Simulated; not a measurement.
All-electron atom: Ac in [Rn] 5f1 6d1 7s1 (not the ground configuration).

All-electron calculation, scalar-relativistic Kohn-Sham, r2SCAN, spin-polarised, spherical densities, finite nucleus; open shells are filled with parallel spins first (spin-orbit coupling, left out, can overturn this in heavy ions); meta-GGA in the generalised Kohn-Sham scheme; Fermi nuclear charge, rms radius 5.6697 fm. Program: a radial shooting solver on a logarithmic mesh with Libxc functionals.

Energy parts (eV):
| part | energy |
|---|---|
| total | -699180.42 |
| kinetic | 810807.49 |
| electron-nucleus | -1760063.86 |
| Hartree | 262192.42 |
| exchange-correlation | -12116.47 |

Orbitals (lengths in bohr, moments of r in powers of bohr; <r^-3> diverges for s and p1/2):
orbital	occ.	eigenvalue (eV)	<r^2>	<r^4>	<r^-3>
1s up	1	-107113.4	0.0002873	2.336e-07	-
1s down	1	-107113.4	0.0002873	2.336e-07	-
2s up	1	-19809.36	0.004310	0.00003249	-
2s down	1	-19809.34	0.004310	0.00003249	-
2p up	3	-16640.64	0.003792	0.00002868	41320
2p down	3	-16640.62	0.003792	0.00002868	41320
3s up	1	-4953.618	0.02757	0.001147	-
3s down	1	-4953.581	0.02757	0.001147	-
3p up	3	-4062.762	0.02924	0.001339	9917
3p down	3	-4062.723	0.02924	0.001339	9917
3d up	5	-3246.431	0.02433	0.001034	1131
3d down	5	-3246.396	0.02433	0.001034	1131
4s up	1	-1238.812	0.1286	0.02366	-
4s down	1	-1238.779	0.1286	0.02367	-
4p up	3	-946.3045	0.1488	0.03239	2555
4p down	3	-946.2769	0.1488	0.03239	2555
4d up	5	-636.2367	0.1638	0.04153	263.8
4d down	5	-636.2041	0.1638	0.04152	263.8
4f up	7	-303.2221	0.1689	0.05201	57.57
4f down	7	-303.1742	0.1689	0.05199	57.57
5s up	1	-266.3361	0.5733	0.4628	-
5s down	1	-266.1881	0.5730	0.4624	-
5p up	3	-178.2872	0.7288	0.7640	565.4
5p down	3	-178.0874	0.7283	0.7630	566.0
5d up	5	-81.4309	1.055	1.715	46.29
5d down	5	-81.1486	1.053	1.710	46.39
5f up	1	-0.2294	257.8	221200	1.325
6s up	1	-41.7962	2.942	12.58	-
6s down	1	-41.4022	2.929	12.42	-
6p up	3	-21.4446	4.565	31.87	84.51
6p down	3	-20.7975	4.409	29.04	87.14
6d up	1	-3.5395	14.79	399.1	2.777
7s up	1	-5.4852	20.31	609.6	-

The highest occupied level is 5f up at -0.229 eV. The spin density at the nucleus is 110.5 e/bohr^3 (1s 0.6, 2s -0.2, 3s -0.6, 4s 1.2, 5s -3.4, 6s -3.5, 7s 116.3).

Run time: the run behind this took 1.6 s of wall time on one thread (processor not recorded).
